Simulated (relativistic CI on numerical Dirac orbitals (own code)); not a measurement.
**Line list: Electric-dipole lines, Bh LIX**

These numbers are calculated, not measured: Dirac-Coulomb-Breit CI, KLI orbitals optimised for each configuration, QED by a radiative potential, unscaled Slater integrals (own radial code, finite nucleus).

CI space (outside the closed core [Ar] 3d10): 4s²4p⁶4d¹⁰4f³, 4s²4p⁶4d⁹4f⁴, 4s²4p⁵4d¹⁰4f⁴, 4s²4p⁶4d¹⁰4f²5s, 4s²4p⁶4d¹⁰4f²5p, 4s²4p⁴4d¹⁰4f⁵, 4s²4p⁶4d¹⁰4f5s², 4s4p⁶4d¹⁰4f⁴, 4s²4p⁶4d⁹4f³5s, 4s²4p⁶4d¹⁰4f5s5p, 4s²4p⁶4d¹⁰4f²5d, 4s²4p⁶4d⁹4f²5s², 4s²4p⁶4d⁹4f³5p, 4s²4p⁶4d¹⁰4f5s5d, 4s²4p⁶4d¹⁰4f5p², 4s²4p⁶4d¹⁰4f²5f, 4p⁶4d¹⁰4f⁵, 4s²4p⁶4d¹⁰4f²5g, 4s²4p⁶4d¹⁰4f5p5d, 4s²4p⁶4d¹⁰4f²6s, 4s²4p⁵4d¹⁰4f³5s, 4s²4p⁵4d¹⁰4f²5s², 4s²4p⁶4d¹⁰4f5d², 4s²4p⁶4d¹⁰4f²6p, 4s²4p⁶4d¹⁰4f²6d, 4s²4p⁶4d¹⁰4f²6g, 4s4p⁶4d¹⁰4f²5s², 4s²4p⁶4d¹⁰4f²7s, 4p⁶4d¹⁰4f⁴5s. Levels of other configurations are missing.

| λ vac (Å) | Lower | Upper | A (s⁻¹) | E lower (10³ cm⁻¹) | E upper (10³ cm⁻¹) |
| --- | --- | --- | --- | --- | --- |
| 26.904 | 4s²4p⁶4d¹⁰4f³ ²D°3/2 [2] | 4s²4p⁶4d⁹4f⁴ ²F5/2 [272] | 1.21e+12 | 80.0 | 3796.9 |
| 27.075 | 4s²4p⁶4d¹⁰4f³ ⁴I°11/2 [4] | 4s²4p⁶4d⁹4f⁴ ²I11/2 [375] | 7.50e+11 | 260.5 | 3953.9 |
| 27.118 | 4s²4p⁶4d¹⁰4f³ ⁴I°9/2 [1] | 4s²4p⁶4d⁹4f⁴ ⁴K11/2 [205] | 3.91e+12 | 0.0 | 3687.5 |
| 27.132 | 4s²4p⁶4d¹⁰4f³ ⁴I°11/2 [4] | 4s²4p⁶4d⁹4f⁴ ⁴K13/2 [364] | 8.88e+11 | 260.5 | 3946.2 |
| 27.222 | 4s²4p⁶4d¹⁰4f³ ⁴G°5/2 [3] | 4s²4p⁶4d⁹4f⁴ ²G7/2 [277] | 2.52e+12 | 131.6 | 3805.1 |
| 27.277 | 4s²4p⁶4d¹⁰4f³ ²G°9/2 [5] | 4s²4p⁶4d⁹4f⁴ ²H9/2 [385] | 8.44e+11 | 300.4 | 3966.5 |
| 27.283 | 4s²4p⁶4d¹⁰4f³ ⁴G°5/2 [3] | 4s²4p⁶4d⁹4f⁴ ²F5/2 [272] | 1.84e+12 | 131.6 | 3796.9 |
| 27.371 | 4s²4p⁶4d¹⁰4f³ ²G°9/2 [5] | 4s²4p⁶4d⁹4f⁴ ²I11/2 [375] | 1.10e+12 | 300.4 | 3953.9 |
| 27.531 | 4s²4p⁶4d¹⁰4f³ ²K°13/2 [6] | 4s²4p⁶4d⁹4f⁴ ²L15/2 [382] | 1.06e+12 | 329.3 | 3961.6 |
| 27.648 | 4s²4p⁶4d¹⁰4f³ ²K°13/2 [6] | 4s²4p⁶4d⁹4f⁴ ⁴K13/2 [364] | 9.59e+11 | 329.3 | 3946.2 |
| 27.693 | 4s²4p⁶4d¹⁰4f³ ⁴I°9/2 [1] | 4s²4p⁶4d⁹4f⁴ ⁴H9/2 [149] | 1.01e+12 | 0.0 | 3611.0 |
| 27.729 | 4s²4p⁶4d¹⁰4f³ ⁴I°9/2 [1] | 4s²4p⁶4d⁹4f⁴ ⁴I9/2 [143] | 1.08e+12 | 0.0 | 3606.3 |
| 27.794 | 4s²4p⁶4d¹⁰4f³ ²D°3/2 [2] | 4s²4p⁶4d⁹4f⁴ ⁴G5/2 [196] | 1.11e+12 | 80.0 | 3677.9 |
| 27.805 | 4s²4p⁶4d¹⁰4f³ ²L°15/2 [10] | 4s²4p⁶4d⁹4f⁴ ²L15/2 [382] | 1.26e+12 | 365.1 | 3961.6 |
| 27.871 | 4s²4p⁶4d¹⁰4f³ ²L°15/2 [10] | 4s²4p⁶4d⁹4f⁴ ⁴K17/2 [373] | 9.19e+11 | 365.1 | 3953.0 |
| 27.891 | 4s²4p⁶4d¹⁰4f³ ²G°9/2 [5] | 4s²4p⁶4d⁹4f⁴ ²F7/2 [325] | 1.14e+12 | 300.4 | 3885.7 |
| 27.959 | 4s²4p⁶4d¹⁰4f³ ²L°15/2 [10] | 4s²4p⁶4d⁹4f⁴ ⁴K17/2 [363] | 9.75e+11 | 365.1 | 3941.7 |
| 27.970 | 4s²4p⁶4d¹⁰4f³ ⁴I°9/2 [1] | 4s²4p⁶4d⁹4f⁴ ⁴H7/2 [131] | 1.09e+12 | 0.0 | 3575.3 |
| 28.149 | 4s²4p⁶4d¹⁰4f³ ²K°13/2 [6] | 4s²4p⁶4d⁹4f⁴ ²K15/2 [321] | 6.33e+11 | 329.3 | 3881.9 |
| 28.193 | 4s²4p⁶4d¹⁰4f³ ⁴I°11/2 [4] | 4s²4p⁶4d⁹4f⁴ ²I13/2 [279] | 8.71e+11 | 260.5 | 3807.5 |

Terms are leading LS components. Brackets give the number of a level in order of energy, since labels repeat. The list gives strong lines, with weight on those to low levels, without lines whose two gauges differ by over a factor of 2.5, among the lowest 400 of 9933 levels, so that lines to higher ones, which can be the strongest, are missing. Levels whose partners in the same complex of configurations lie outside the list can be far off, and so can their lines. Rates are taken at the computed energies, electric ones in the length gauge.

At this charge energies of transitions that change n are usually good to better than 1 %, and those within a shell (Δn = 0) to a few per cent.

LS names give the leading component of a level, which can be under half, so a name can repeat, a term be missing and a line seem to break the LS rules.

Time and hardware: the calculation behind this took 21 s of wall time on one thread (processor not recorded).
